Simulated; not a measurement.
The numbers below are computed, except where a source is named.
Species: neutral hydrogen. Configuration: 2s1 (not the ground configuration).

Code: a radial shooting solver on a logarithmic mesh with Libxc functionals. Model: non-relativistic Kohn-Sham, RPBE, spin-polarised, spherical densities, point nucleus; open shells are filled with parallel spins first.

Energy parts (hartree):
| part | energy |
|---|---|
| total | -0.13879 |
| kinetic | 0.13583 |
| electron-nucleus | -0.26036 |
| Hartree | 0.08115 |
| exchange-correlation | -0.09541 |

Orbitals (lengths in bohr, moments of r in powers of bohr; <r^-3> diverges for s and p1/2):
orbital  occ.  eigenvalue (hartree)   <r^-3>    <r>
1s up       0              -0.48911        -  1.324
2s up       1              -0.08343        -  5.562
2p up       0              -0.06962  0.03241  5.247

The highest occupied level is 2s up at -2.270 eV. The configuration is held as typed, so some empty levels lie below it. Summed over all electrons, <r^2> = 35.81 bohr^2, which gives a Langevin (diamagnetic) susceptibility term of -28.4 x 10^-6 cm^3/mol. The electron density at the nucleus is 0.04508 e/bohr^3.

The run behind this needed 0.07 s on one thread of Intel Xeon Platinum 8488C. The host was shared with other jobs, which can slow a run.
